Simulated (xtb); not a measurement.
xtb input (GFN2-xTB):

```bash
xtb mol.xyz --gfn 2 --ohess tight --chrg -1 --uhf 0
```
mol.xyz:
```
13

Si     2.02944142     0.04188075    -0.11464509
C      0.22254718     0.05505269    -0.01280015
C     -0.43630014     1.07542249     0.68964483
C     -1.87452393     0.64632803     0.48485607
C     -1.94213154    -0.60924160    -0.28433007
C     -0.71004299    -0.97408765    -0.55895569
H      2.74278644    -0.07702784     1.26142486
H      2.64868397     1.21560450    -0.80280361
H      2.60989351    -1.15731236    -0.88608358
H     -2.38309764     0.56472129     1.51748351
H     -2.41912888     1.45606548    -0.02501641
H     -2.89498797    -1.15281442    -0.58250791
H     -0.44386961    -1.84699534    -1.10200842
```

Output:

```
           -------------------------------------------------
          |                Calculation Setup                |
           -------------------------------------------------

           -------------------------------------------------
          |                 G F N 2 - x T B                 |
           -------------------------------------------------

        Reference                      10.1021/acs.jctc.8b01176
      * Hamiltonian:
        H0-scaling (s, p, d)           1.850000    2.230000    2.230000
        zeta-weighting                 0.500000
      * Dispersion:
        s8                             2.700000
        a1                             0.520000
        a2                             5.000000
        s9                             5.000000
      * Repulsion:
        kExp                           1.500000    1.000000
        rExp                           1.000000
      * Coulomb:
        alpha                          2.000000
        third order                    shell-resolved
        anisotropic                    true
        a3                             3.000000
        a5                             4.000000
        cn-shift                       1.200000
        cn-exp                         4.000000
        max-rad                        5.000000

          ...................................................
          :                      SETUP                      :
          :.................................................:
          :  # basis functions                  37          :
          :  # atomic orbitals                  36          :
          :  # shells                           20          :
          :  # electrons                        32          :
          :  max. iterations                   250          :
          :  Hamiltonian                  GFN2-xTB          :
          :  restarted?                      false          :
          :  GBSA solvation                  false          :
          :  PC potential                    false          :
          :  electronic temp.          300.0000000     K    :
          :  accuracy                    1.0000000          :
          :  -> integral cutoff          0.2500000E+02      :
          :  -> integral neglect         0.1000000E-07      :
          :  -> SCF convergence          0.1000000E-05 Eh   :
          :  -> wf. convergence          0.1000000E-03 e    :
          :  Broyden damping             0.4000000          :
          :  net charge                         -1          :
          :  unpaired electrons                  0          :
          ...................................................

 iter      E             dE          RMSdq      gap      omega  full diag
   1    -16.1450475 -0.161450E+02  0.532E+00    2.77       0.0  T
   2    -16.2344665 -0.894190E-01  0.475E+00    1.50       1.0  T
   3    -16.2885397 -0.540732E-01  0.224E+00    2.38       1.0  T
   4    -16.2872850  0.125468E-02  0.782E-01    2.36       1.0  T
   5    -16.2900341 -0.274912E-02  0.228E-01    2.48       1.0  T
   6    -16.2901220 -0.878556E-04  0.142E-01    2.48       1.0  T
[...]
   Z      Z             #   av. dist./Å        max./Å        min./Å
   1 H    6 C           4     1.0925348     1.0989349     1.0846706
   6 C    6 C           1     1.3383258     1.3383258     1.3383258
   1 H   14 Si          3     1.4890061     1.4912348     1.4873863
   6 C   14 Si          1     1.8421565     1.8421565     1.8421565

           -------------------------------------------------
          |               Frequency Printout                |
           -------------------------------------------------
 projected vibrational frequencies (cm⁻¹)
eigval :       -0.00    -0.00    -0.00    -0.00     0.00     0.00
eigval :      -78.30   157.04   194.60   288.13   470.87   495.80
eigval :      544.34   548.21   693.54   750.80   761.15   830.27
eigval :      847.74   864.85   877.10   882.46   926.09   991.01
eigval :     1070.83  1087.77  1155.56  1193.44  1291.46  1343.00
eigval :     1442.82  1597.02  1962.37  1978.71  2030.97  2855.36
eigval :     2887.42  2947.28  2984.56
 reduced masses (amu)
   1: 11.26   2: 11.57   3: 16.05   4: 18.91   5: 21.25   6: 11.40   7:  1.87   8:  9.90
   9: 11.28  10:  6.26  11: 19.08  12:  8.22  13:  5.43  14:  6.46  15:  2.87  16:  6.75
  17: 11.17  18:  5.59  19:  2.10  20:  2.55  21:  4.05  22:  8.29  23: 10.26  24:  7.08
  25:  2.35  26:  2.23  27:  9.15  28:  6.74  29:  8.56  30: 10.97  31:  2.15  32: 11.27
  33:  1.96  34:  1.99  35:  1.44  36:  1.97  37:  1.47  38:  1.76  39:  1.92
 IR intensities (km·mol⁻¹)
   1:  6.70   2:  1.98   3:  9.33   4:  7.23   5:  5.51   6:  3.89   7:  2.01   8:  3.64
   9:  2.64  10: 17.52  11: 11.37  12: 16.42  13: 98.82  14: 79.18  15:  1.51  16:  1.60
Molecule has no symmetry elements
It seems to be the C1 point group
  17:  1.83  18:379.75  19:208.46  20:194.91  21:  1.53  22:292.93  23: 21.57  24: 11.86
  25:  0.25  26:  6.29  27: 11.61  28:  2.20  29: 22.42  30: 77.48  31:  5.52  32: 44.42
  33:675.42  34:705.18  35:402.75  36:143.01  37:194.81  38:160.68  39:311.16
 Raman intensities (Ä⁴*amu⁻¹)
   1:  0.00   2:  0.00   3:  0.00   4:  0.00   5:  0.00   6:  0.00   7:  0.00   8:  0.00
   9:  0.00  10:  0.00  11:  0.00  12:  0.00  13:  0.00  14:  0.00  15:  0.00  16:  0.00
  17:  0.00  18:  0.00  19:  0.00  20:  0.00  21:  0.00  22:  0.00  23:  0.00  24:  0.00
  25:  0.00  26:  0.00  27:  0.00  28:  0.00  29:  0.00  30:  0.00  31:  0.00  32:  0.00
  33:  0.00  34:  0.00  35:  0.00  36:  0.00  37:  0.00  38:  0.00  39:  0.00
 output can be read by thermo (or use thermo option).
 writing <g98.out> molden fake output.
 recommended (thermochemical) frequency scaling factor: 1.0
           -------------------------------------------------
          |             Thermodynamic Functions             |
           -------------------------------------------------

c1  symmetry found (for desy threshold:  0.10E+00) used in thermo

          ...................................................
          :                      SETUP                      :
          :.................................................:
          :  # frequencies                          32      :
          :  # imaginary freq.                       1      :
          :  linear?                             false      :
          :  only rotor calc.                    false      :
          :  symmetry                               c1      :
          :  rotational number                       1      :
          :  scaling factor                  1.0000000      :
          :  rotor cutoff                   50.0000000 cm⁻¹ :
          :  imag. cutoff                  -20.0000000 cm⁻¹ :
          :.................................................:

    mode    ω/cm⁻¹     T·S(HO)/kcal·mol⁻¹    T·S(FR)/kcal·mol⁻¹   T·S(vib)
   ------------------------------------------------------------------------
       1    157.04    -0.77077 ( 98.98%)    -0.71737 (  1.02%)    -0.77023
       2    194.60    -0.65102 ( 99.57%)    -0.65386 (  0.43%)    -0.65104
       3    288.13    -0.44274 ( 99.91%)    -0.53764 (  0.09%)    -0.44282
   ------------------------------------------------------------------------

   temp. (K)  partition function   enthalpy   heat capacity  entropy
                                   cal/mol     cal/K/mol   cal/K/mol   J/K/mol
 298.15  VIB   7.24                 2082.015     17.730     10.915
         ROT  0.178E+06              888.752      2.981     27.003
         INT  0.129E+07             2970.767     20.710     37.918
         TR   0.899E+27             1481.254      4.968     39.553
         TOT                        4452.0208    25.6786    77.4712   324.1394

       T/K    H(0)-H(T)+PV         H(T)/Eh          T*S/Eh         G(T)/Eh
   ------------------------------------------------------------------------
    298.15    0.709475E-02    0.958352E-01    0.368091E-01    0.590261E-01
   ------------------------------------------------------------------------

         :::::::::::::::::::::::::::::::::::::::::::::::::::::
         ::                  THERMODYNAMIC                  ::
         :::::::::::::::::::::::::::::::::::::::::::::::::::::
         :: total free energy         -16.006767252911 Eh   ::
         ::.................................................::
         :: total energy              -16.065793392828 Eh   ::
         :: zero point energy           0.088740451772 Eh   ::
         :: G(RRHO) w/o ZPVE           -0.029714311854 Eh   ::
         :: G(RRHO) contrib.            0.059026139918 Eh   ::
         :::::::::::::::::::::::::::::::::::::::::::::::::::::
imag cut-off (cm-1) :    5.00
 found            1  significant imaginary frequency
 writing imag mode distorted coords to xtbhess.xyz
 for further optimization.

optimized geometry written to: xtbopt.xyz

           -------------------------------------------------
Note: The following floating-point exceptions are signalling: IEEE_UNDERFLOW_FLAG IEEE_DENORMAL
normal termination of xtb
          | TOTAL ENERGY              -16.065793392828 Eh   |
          | TOTAL ENTHALPY            -15.969958194329 Eh   |
          | TOTAL FREE ENERGY         -16.006767252911 Eh   |
          | GRADIENT NORM               0.000143512600 Eh/α |
          | HOMO-LUMO GAP               2.275220263280 eV   |
           -------------------------------------------------

------------------------------------------------------------------------
------------------------------------------------------------------------
 total:
 SCF:
 ANC optimizer:
 analytical hessian:
```
